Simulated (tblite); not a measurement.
C3H12AlN, charge +1, doublet, geometry from GFN2-xTB (such geometries of metal compounds can be far from the true shape) (a state made from the parent by changing its charge; the spin is typed, not shown lowest); GFN1-xTB (tblite).

Here is a job for tblite.
```
$ tblite run mol.xyz --method gfn1 --charge 1 --spin 1 --efield 0,0,0.1 --json tblite.json --no-restart

# file mol.xyz
17

Al     0.71248007     1.09016912     0.91644691
H      2.25969373     0.82567923     0.69263644
H      0.18420506     2.47416830     0.33101373
H      0.20126794     0.75331462     2.37901565
C      0.26072494     0.00591586    -1.57664093
N     -0.16411570    -0.30628281    -0.21346564
C     -1.59599639    -0.05935777    -0.05550945
C      0.19271918    -1.67193856     0.16349166
H     -0.30176675    -0.56899093    -2.31660251
H      1.32460460    -0.21096976    -1.69326515
H      0.10069949     1.07303420    -1.77269646
H     -1.90952416    -0.32466659     0.95631666
H     -2.18661000    -0.63525319    -0.77243197
H     -1.80159568     1.00615841    -0.21422831
H     -0.30454576    -2.40619877    -0.47498717
H      1.27265874    -1.80702686     0.07768064
H     -0.09720463    -1.85518484     1.19995045
```

What the program printed (banner, timings and long lists left out):

```
xTB calculator
 | screened Coulomb repulsion
 | Coulomb electrostatics
 |  * isotropic Klopman-Ohno-Mataga-Nishimoto electrostatics
 |  * onsite third-order electrostatics
 | DFT-D3(BJ) dispersion correction
 | Interactions (1)
 | [1] electric field

halogen bonding energy    0.0000000000000E+00 Eh
repulsion energy          1.8688278472092E-01 Eh
dispersion energy        -6.6012554038220E-03 Eh
interaction energy        0.0000000000000E+00 Eh
number of electrons       3.1000000000000E+01 e
integral cutoff           4.0000000000000E+01 bohr

------------------------------------------------------------
  cycle        total energy    energy error   density error
------------------------------------------------------------
      1     -16.71050932121  -1.6890791E+01   3.2736871E-01
      2     -16.73046819422  -1.9958873E-02   1.7862084E-01
      3     -16.71864222759   1.1825967E-02   1.2741044E-01
      4     -16.74982394592  -3.1181718E-02   6.3310491E-02
      5     -16.76375609255  -1.3932147E-02   4.3993791E-02
      6     -16.77403242928  -1.0276337E-02   3.0380220E-02
      7     -16.77431825866  -2.8582938E-04   2.5611297E-02
      8     -16.77313248079   1.1857779E-03   2.6829863E-02
      9     -16.77694406127  -3.8115805E-03   1.2834521E-02
     10     -16.77826035727  -1.3162960E-03   8.1380114E-03
     11     -16.77859945812  -3.3910086E-04   5.8220528E-03
     12     -16.77880915905  -2.0970093E-04   2.3783359E-03
     13     -16.77888082663  -7.1667580E-05   7.8689223E-04
     14     -16.77888430443  -3.4777961E-06   3.1877223E-04
     15     -16.77888476609  -4.6165872E-07   1.8020020E-04
     16     -16.77888506458  -2.9848900E-07   2.4534697E-05
     17     -16.77888506945  -4.8723230E-09   1.4681971E-05
------------------------------------------------------------

electronic energy        -1.6959166598764E+01 Eh
total energy             -1.6778885069447E+01 Eh

Post processing:
 | Mayer-Wiberg bond orders

[Info] JSON dump of results written to 'tblite.json'
```
